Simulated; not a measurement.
Coulomb parameter of the 5f shell of the uranium ion U3+ in the model configuration [Rn] 5f1.5 7p1.5, as a second difference U = [E(n + 1) + E(n - 1) - 2 E(n)] / (1)^2 with all orbitals relaxed. "Bare": the charge of the atom changes with n. "Screened": the 7p shell takes up the change at fixed total charge, which measures U(5f,5f) + U(7p,7p) - 2 U(5f,7p). Calculated with a radial shooting solver on a logarithmic mesh with Libxc functionals: Dirac Kohn-Sham, BLYP, spin-unpolarised, spherical densities, point nucleus; open shells are shared between the two j in proportion to 2j + 1.

| case | configuration | E - E(n) (eV) |
|---|---|---|
| start | [Rn] 5f1.5 7p1.5 | 0.000 |
| bare +1 | [Rn] 5f2.5 7p1.5 | -28.283 |
| bare -1 | [Rn] 5f0.5 7p1.5 | 42.452 |
| screened +1 | [Rn] 5f2.5 7p0.5 | -13.500 |
| screened -1 | [Rn] 5f0.5 7p2.5 | 18.678 |

U(bare) = 14.169 eV, U(screened by 7p) = 5.179 eV.

Cost: 5 timed runs behind this took 0.24 to 0.25 s of wall time each (median 0.25 s), on one thread (processor not recorded).
